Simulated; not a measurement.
Species: Rf2+. Configuration: [Hg] 5f14 6p5.5 7s2 6d0.5 (fractional occupations, a model configuration).

Calculated with a radial shooting solver on a logarithmic mesh with Libxc functionals: Dirac Kohn-Sham, BLYP, spin-unpolarised, spherical densities, finite nucleus; open shells fill j = l - 1/2 first; Fermi nuclear charge, rms radius 5.95 fm (estimated from 0.836 A^(1/3) + 0.57 fm).

Energy parts (hartree):
total: -38713.3005
kinetic: 51358.1966
electron-nucleus: -103540.6611
Hartree: 14075.7814
exchange-correlation: -606.6175

Orbitals (lengths in bohr, moments of r in powers of bohr; <r^-3> diverges for s and p1/2; r(90%) holds 90 % of the orbital's charge):
| orbital | occ. | eigenvalue (hartree) | <r^-3> | <r> | <r^2> | r(90%) | small-component weight |
|---|---|---|---|---|---|---|---|
| 1s1/2 | 2 | -5775.249 | - | 0.01125 | 0.0001814 | 0.0212 | 1.71e-01 |
| 2s1/2 | 2 | -1133.626 | - | 0.04625 | 0.002612 | 0.0741 | 4.13e-02 |
| 2p1/2 | 2 | -1100.255 | - | 0.03662 | 0.001735 | 0.0632 | 4.17e-02 |
| 2p3/2 | 4 | -835.9098 | 55720 | 0.04863 | 0.002887 | 0.0792 | 3.32e-02 |
| 3s1/2 | 2 | -297.4575 | - | 0.1214 | 0.01705 | 0.180 | 1.44e-02 |
| 3p1/2 | 2 | -281.6121 | - | 0.1130 | 0.01506 | 0.172 | 1.44e-02 |
| 3p3/2 | 4 | -218.7927 | 14610 | 0.1344 | 0.02105 | 0.202 | 1.19e-02 |
| 3d3/2 | 4 | -193.9148 | 2632 | 0.1150 | 0.01554 | 0.179 | 1.18e-02 |
| 3d5/2 | 6 | -182.2448 | 1864 | 0.1211 | 0.01710 | 0.187 | 1.12e-02 |
| 4s1/2 | 2 | -81.54805 | - | 0.2613 | 0.07727 | 0.374 | 5.49e-03 |
| 4p1/2 | 2 | -74.02651 | - | 0.2575 | 0.07571 | 0.374 | 5.40e-03 |
| 4p3/2 | 4 | -56.67654 | 4121 | 0.2977 | 0.1007 | 0.429 | 4.42e-03 |
| 4d3/2 | 4 | -44.86155 | 715.6 | 0.2904 | 0.09712 | 0.429 | 4.20e-03 |
| 4d5/2 | 6 | -41.85977 | 490.6 | 0.3016 | 0.1045 | 0.444 | 3.98e-03 |
| 4f5/2 | 6 | -26.29273 | 129.6 | 0.2826 | 0.09258 | 0.433 | 3.63e-03 |
| 4f7/2 | 8 | -25.43981 | 119.1 | 0.2879 | 0.09594 | 0.440 | 3.54e-03 |
| 5s1/2 | 2 | -19.85003 | - | 0.5259 | 0.3096 | 0.741 | 1.97e-03 |
| 5p1/2 | 2 | -16.65073 | - | 0.5389 | 0.3266 | 0.765 | 1.86e-03 |
| 5p3/2 | 4 | -11.99673 | 1097 | 0.6223 | 0.4350 | 0.884 | 1.48e-03 |
| 5d3/2 | 4 | -7.32479 | 165.9 | 0.6731 | 0.5145 | 0.976 | 1.24e-03 |
| 5d5/2 | 6 | -6.64538 | 111.1 | 0.7007 | 0.5577 | 1.02 | 1.16e-03 |
| 6s1/2 | 2 | -3.53826 | - | 1.141 | 1.453 | 1.62 | 4.94e-04 |
| 6p1/2 | 2 | -2.53593 | - | 1.252 | 1.760 | 1.80 | 4.08e-04 |
| 6p3/2 | 3.5 | -1.76642 | 167.8 | 1.511 | 2.565 | 2.18 | 2.78e-04 |
| 5f5/2 | 6 | -1.41477 | 17.64 | 0.9226 | 1.019 | 1.44 | 6.96e-04 |
| 5f7/2 | 8 | -1.30424 | 15.70 | 0.9507 | 1.086 | 1.49 | 6.61e-04 |
| 7s1/2 | 2 | -0.75663 | - | 2.815 | 8.827 | 4.02 | 8.14e-05 |
| 6d3/2 | 0.5 | -0.71836 | 12.91 | 2.142 | 5.282 | 3.23 | 1.30e-04 |
| 6d5/2 | 0 | -0.66744 | 8.172 | 2.266 | 5.907 | 3.42 | 1.15e-04 |

The highest occupied level is 6d3/2 at -19.548 eV. The density falls to 0.001 e/bohr^3 at r = 4.27 bohr. Summed over all electrons, <r^2> = 62.30 bohr^2, which gives a Langevin (diamagnetic) susceptibility term of -49.3 x 10^-6 cm^3/mol. The electron density at the nucleus is 1.72e+07 e/bohr^3.

The calculation behind this took 0.24 s of wall time on one thread (processor not recorded).
